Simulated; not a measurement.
Values are calculated unless marked as measured or tabulated.
Ge, 32 electrons, occupied as [Ar] 3d10 4s2 4p1 5p1 (not the ground configuration).

Code: a radial shooting solver on a logarithmic mesh with Libxc functionals. Model: scalar-relativistic Kohn-Sham, r2SCAN, spin-polarised, spherical densities, finite nucleus; open shells are filled with parallel spins first; meta-GGA in the generalised Kohn-Sham scheme; Fermi nuclear charge, rms radius 4.0742 fm.

Energy parts (eV):
total: -57116.156
kinetic: 58152.331
electron-nucleus: -137489.706
Hartree: 24389.024
exchange-correlation: -2167.804

Orbitals (lengths in bohr, moments of r in powers of bohr; r(max) is where P^2 peaks; r(90%) holds 90 % of the orbital's charge):
| orbital | occ. | eigenvalue (eV) | <1/r> | <r^4> | r(max) | r(90%) |
|---|---|---|---|---|---|---|
| 1s up | 1 | -10997.78 | 32.38 | 0.00002281 | 0.03073 | 0.0840 |
| 1s down | 1 | -10997.72 | 32.38 | 0.00002281 | 0.03073 | 0.0840 |
| 2s down | 1 | -1389.524 | 7.123 | 0.004681 | 0.1759 | 0.324 |
| 2s up | 1 | -1389.521 | 7.123 | 0.004681 | 0.1759 | 0.324 |
| 2p up | 3 | -1212.950 | 6.968 | 0.003446 | 0.1413 | 0.300 |
| 2p down | 3 | -1212.915 | 6.968 | 0.003446 | 0.1413 | 0.300 |
| 3s up | 1 | -179.1538 | 2.286 | 0.3235 | 0.5417 | 0.931 |
| 3s down | 1 | -179.1144 | 2.285 | 0.3233 | 0.5418 | 0.932 |
| 3p up | 3 | -124.4998 | 2.129 | 0.4206 | 0.5431 | 0.993 |
| 3p down | 3 | -124.4517 | 2.129 | 0.4192 | 0.5432 | 0.993 |
| 3d up | 5 | -35.6229 | 1.780 | 1.199 | 0.5061 | 1.25 |
| 3d down | 5 | -35.5159 | 1.785 | 1.150 | 0.5060 | 1.24 |
| 4s up | 1 | -17.3955 | 0.6355 | 37.12 | 1.728 | 3.06 |
| 4s down | 1 | -16.1054 | 0.6436 | 36.33 | 1.714 | 3.04 |
| 4p up | 1 | -8.4358 | 0.5063 | 99.42 | 2.085 | 3.88 |
| 5p up | 1 | -1.2733 | 0.1363 | 11130 | 7.989 | 12.7 |

The highest occupied level is 5p up at -1.273 eV. Spin moment in Bohr magnetons: 2.

Empty levels of this run are not shown, since the potential may be unsettled where no density lies.

The run behind this took 0.24 s (wall time) on one thread (processor not recorded).
